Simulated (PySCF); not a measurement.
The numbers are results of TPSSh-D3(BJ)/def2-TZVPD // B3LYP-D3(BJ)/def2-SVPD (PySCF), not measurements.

```python
import json, numpy as np
from pyscf import gto, dft
from fastk import lowrank_exchange
atoms = """
C      2.757523    -0.826297     0.104869
C      1.898010     0.122708    -0.293049
C      0.435905     0.133716    -0.123117
C     -0.269035    -0.907890     0.511534
C     -1.653342    -0.853063     0.649045
C     -2.372070     0.242932     0.156988
C     -1.689067     1.283791    -0.474654
C     -0.301119     1.227559    -0.611877
H      3.826207    -0.721813    -0.078808
H      2.435630    -1.731718     0.621808
H      2.304275     1.000203    -0.805353
H      0.272147    -1.769498     0.901329
H     -2.178662    -1.671195     1.144020
H     -3.456485     0.282695     0.266484
H     -2.237557     2.143478    -0.862562
H      0.227641     2.044392    -1.106656
"""
def scf(charge, spin, dm0=None):
    mol = gto.M(atom=atoms, basis='def2-tzvpd', ecp={}, charge=charge, spin=spin, verbose=4, max_memory=5040)
    mf = dft.KS(mol, xc='tpssh').density_fit(auxbasis="def2-universal-jkfit")
    mf.disp = 'd3bj'
    mf.grids.level = 3
    mf.conv_tol = 1e-8
    mf.max_cycle = 60
    mf.kernel(dm0)
    if not mf.converged:
        mf = mf.newton().run(mf.mo_coeff, mf.mo_occ).undo_soscf()
    return mf
mf = scf(0, 0)
lowrank_exchange(mf)  # same exchange matrices as the stock routine, built faster for response steps
e, occ = np.ravel(mf.mo_energy), np.ravel(mf.mo_occ)
ev = 27.211386245988
occupied, empty = np.sort(e[occ > 0]) * ev, np.sort(e[occ == 0]) * ev
print("highest occupied levels (eV):", np.round(occupied[-6:], 3))
print("lowest empty levels (eV):", np.round(empty[:6], 3))
res = dict(converged=bool(mf.converged), energy=mf.e_tot, dispersion=float(mf.get_dispersion()) if mf.do_disp() else 0.0, nlc=bool(mf.do_nlc()), nao=mf.mol.nao, cycles=mf.cycles,
           occupied=occupied[-8:].tolist(), empty=empty[:8].tolist(), dipole=mf.dip_moment().tolist(), s2=float(mf.spin_square()[0]),
           mulliken=mf.mulliken_pop(verbose=3)[1].tolist(), meta_lowdin=mf.mulliken_meta(verbose=3)[1].tolist())
mf.grids = dft.gen_grid.Grids(mf.mol).set(level=2).build()  # coarser grid for the response steps
res["stable_to_uks"] = bool(mf.stability(internal=False, external=True, return_status=True)[3])
for singlet, n in ((True, 6), (False, 3)):
    td = mf.TDA(); td.singlet = singlet; td.nstates = n; td.conv_tol = 1e-4; td.kernel(); td.analyze(verbose=3)
    res["singlets" if singlet else "triplets"] = dict(e=(td.e * ev).tolist(), converged=np.ravel(td.converged).tolist(), f=td.oscillator_strength().tolist() if singlet else None)
json.dump(res, open("result.json", "w"))
```

Output (fastk is a local helper that only speeds up exchange builds; the second block of atomic charges is the meta-Löwdin one):

```
nuclear repulsion = 319.16567413758
number of shells = 144
number of NR pGTOs = 504
number of NR cGTOs = 368
basis = def2-tzvpd
ecp = {}

******** <class 'pyscf.df.df_jk.DFRKS'> ********
method = DFRKS
initial guess = minao
damping factor = 0
level_shift factor = 0
DIIS = <class 'pyscf.scf.diis.CDIIS'>
diis_start_cycle = 1
diis_space = 8
diis_damp = 0
SCF conv_tol = 1e-08
SCF conv_tol_grad = None
SCF max_cycles = 60
direct_scf = False
XC library pyscf.dft.libxc version 7.1.2
    S. Lehtola, C. Steigemann, M. J. T. Oliveira, and M. A. L. Marques,  SoftwareX 7, 1–5 (2018)
XC functionals = tpssh
    V. N. Staroverov, G. E. Scuseria, J. Tao, and J. P. Perdew,  J. Chem. Phys. 119, 12129 (2003)
radial grids:
    Treutler-Ahlrichs [JCP 102, 346 (1995); DOI:10.1063/1.469408] (M4) radial grids

becke partition: Becke, JCP 88, 2547 (1988); DOI:10.1063/1.454033
grids dens level: 3
symmetrized grids: False
small_rho_cutoff = 0
Initial guess from minao.
tot grids = 191408
******** <class 'pyscf.df.df.DF'> ********
auxbasis = def2-universal-jkfit
Calc dispersion correction with DFTD3.
Parameters: xc=tpssh, version=d3bj, atm=False
init E= -310.703513318047

WARN: 1 small eigenvectors of overlap matrix removed because of linear dependency between AOs.

  HOMO = -0.281346338002603  LUMO = -0.131762827913466  gap/eV = 4.07037
cycle= 1 E= -309.741950247919  delta_E= 0.962  |g|= 0.46  |ddm|= 7.29
  HOMO = -0.15639843481112  LUMO = -0.00270853958414067  gap/eV = 4.18212
cycle= 2 E= -309.723026677954  delta_E= 0.0189  |g|= 0.531  |ddm|= 2.22
  HOMO = -0.222269722609699  LUMO = -0.0582417440943068  gap/eV = 4.46343
cycle= 3 E= -309.800217423434  delta_E= -0.0772  |g|= 0.049  |ddm|= 1.27
  HOMO = -0.22155532418715  LUMO = -0.0577552882722259  gap/eV = 4.45723
cycle= 4 E= -309.800472729956  delta_E= -0.000255  |g|= 0.0357  |ddm|= 0.171
  HOMO = -0.220622753026436  LUMO = -0.056837480494675  gap/eV = 4.45682
cycle= 5 E= -309.800793241564  delta_E= -0.000321  |g|= 0.0119  |ddm|= 0.076
  HOMO = -0.220701215423279  LUMO = -0.0568171251269796  gap/eV = 4.45951
cycle= 6 E= -309.800831712115  delta_E= -3.85e-05  |g|= 0.00387  |ddm|= 0.0265
  HOMO = -0.220699331075831  LUMO = -0.0568054107755884  gap/eV = 4.45978
cycle= 7 E= -309.800835608943  delta_E= -3.9e-06  |g|= 0.000604  |ddm|= 0.00628
  HOMO = -0.220709035002379  LUMO = -0.0568191393265884  gap/eV = 4.45967
cycle= 8 E= -309.800835635689  delta_E= -2.67e-08  |g|= 0.000549  |ddm|= 0.00199
  HOMO = -0.220710722472639  LUMO = -0.0568183396716435  gap/eV = 4.45974
cycle= 9 E= -309.800835717415  delta_E= -8.17e-08  |g|= 7.31e-05  |ddm|= 0.000816
  HOMO = -0.22071342229513  LUMO = -0.0568205030741602  gap/eV = 4.45975
cycle= 10 E= -309.800835718327  delta_E= -9.11e-10  |g|= 3.9e-05  |ddm|= 0.000154
  HOMO = -0.220710383083777  LUMO = -0.0568175199384022  gap/eV = 4.45975
Extra cycle  E= -309.800835717232  delta_E= 1.09e-09  |g|= 7.55e-05  |ddm|= 0.000184
converged SCF energy = -309.800835717232
highest occupied levels (eV): [-9.71  -8.974 -8.806 -7.979 -6.745 -6.006]
lowest empty levels (eV): [-1.546 -0.708  0.192  0.614  0.623  0.776]
Calc dispersion correction with DFTD3.
Parameters: xc=tpssh, version=d3bj, atm=False
Dipole moment(X, Y, Z, Debye): -0.18723,  0.03148,  0.00600
 ** Mulliken atomic charges  **
charge of    0C =     -0.79102
charge of    1C =     -0.45082
charge of    2C =      1.40804
charge of    3C =     -0.28689
charge of    4C =     -0.54969
charge of    5C =     -0.51063
charge of    6C =     -0.56407
charge of    7C =     -0.42997
charge of    8H =      0.20648
charge of    9H =      0.20077
charge of   10H =      0.27327
charge of   11H =      0.25680
charge of   12H =      0.30913
charge of   13H =      0.31685
charge of   14H =      0.28638
charge of   15H =      0.32537
 ** Mulliken atomic charges  **
charge of    0C =     -0.24674
charge of    1C =     -0.10065
charge of    2C =      0.00722
charge of    3C =     -0.11157
charge of    4C =     -0.11070
charge of    5C =     -0.11475
charge of    6C =     -0.11304
charge of    7C =     -0.11508
charge of    8H =      0.11972
charge of    9H =      0.10933
charge of   10H =      0.10819
charge of   11H =      0.11119
charge of   12H =      0.11522
charge of   13H =      0.11551
charge of   14H =      0.11557
charge of   15H =      0.11059
tot grids = 132640
rhf_real2complex: lowest eigs of H = [0.14386013 0.17128739 0.17656166]
<class 'pyscf.df.df_jk.DFRKS'> wavefunction is stable in the real -> complex stability analysis
rhf_external: lowest eigs of H = [0.06433561 0.1050282  0.13383724]
<class 'pyscf.df.df_jk.DFRKS'> wavefunction is stable in the RHF/RKS -> UHF/UKS stability analysis

******** <class 'pyscf.tdscf.rks.TDA'> for <class 'pyscf.df.df_jk.DFRKS'> ********
nstates = 6 singlet
deg_eia_thresh = 1.000e-03
wfnsym = None
conv_tol = 0.0001
eigh lindep = 1e-12
eigh level_shift = 0
eigh max_cycle = 100

Excitation energies (eV)
[4.72927508 5.11551627 5.80454833 5.86507185 6.17018204 6.23438073]

** Singlet excitation energies and oscillator strengths **
Excited State   1:      4.72928 eV    262.16 nm  f=0.0191
Excited State   2:      5.11552 eV    242.37 nm  f=0.4343
Excited State   3:      5.80455 eV    213.60 nm  f=0.0087
Excited State   4:      5.86507 eV    211.39 nm  f=0.2556
Excited State   5:      6.17018 eV    200.94 nm  f=0.0011
Excited State   6:      6.23438 eV    198.87 nm  f=0.0000

******** <class 'pyscf.tdscf.rks.TDA'> for <class 'pyscf.df.df_jk.DFRKS'> ********
nstates = 3 triplet
deg_eia_thresh = 1.000e-03
wfnsym = None
conv_tol = 0.0001
eigh lindep = 1e-12
eigh level_shift = 0
eigh max_cycle = 100

Excitation energies (eV)
[3.10264293 4.19738643 4.38022279]

** Triplet excitation energies and oscillator strengths **
Excited State   1:      3.10264 eV    399.61 nm  f=0.0000
Excited State   2:      4.19739 eV    295.38 nm  f=0.0000
Excited State   3:      4.38022 eV    283.05 nm  f=0.0000
```

Cost: very roughly 70 core-minutes.
